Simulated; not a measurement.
C2H9AlOSi can be A, `C[SiH2][AlH][CH2]O`, or B, `CO[SiH2][AlH][CH3]`.

Isolated molecules relaxed with PBE0-D4/def2-TZVP; ΔE leaves out vibrations. CCSD(T)/CBS adds triple-zeta CCSD(T) − MP2 to the extrapolated MP2 energy (def2 sets, frozen cores). Functionals use def2-TZVPP. B3LYP here is the variant with VWN-RPA as its local correlation; programs differ in this. Each species was taken in one conformer, which may not be the lowest.

Task: Which is lower in electronic energy at CCSD(T)/CBS, and by how much? (Best estimate.)

Result: the program gave: B, by 97.6 kJ/mol.

Task: Give E(B) − E(A) in kJ/mol with r2SCAN-D4, B2PLYP, B3LYP, HF/def2-TZVPP, CCSD(T)/def2-TZVPP, ωB97M-V, CCSD/def2-TZVPP. (An estimate is asked.)

Result: The calculation gave: r2SCAN-D4 -98.4, B2PLYP -101.3, B3LYP -99.6, HF/def2-TZVPP -112.6, CCSD(T)/def2-TZVPP -98.0, ωB97M-V -95.9, CCSD/def2-TZVPP -99.4. None reverses the order clearly.

Largest T1 diagnostic: 0.011.

In def2-TZVPP, CCSD(T) changes the Hartree–Fock value by +14.6 kJ/mol (the triples alone add +1.4 kJ/mol) and MP2 changes it by +11.9 kJ/mol. From PBE to PBE0 (25 % exact exchange), in def2-TZVPP and without D4, E(B) − E(A) moves by −3.1 kJ/mol.

Wall-clock times of runs on species here (14 atoms): PBE0-D4/def2-TZVPP single point (2 runs), 4.8 to 5.5 s each; CCSD(T)/def2-TZVPP single point (2 runs), 15 to 17 min each. They ran on 4 threads of Arm Neoverse V1. The hosts were shared, so the times are rough. The program was a development build.
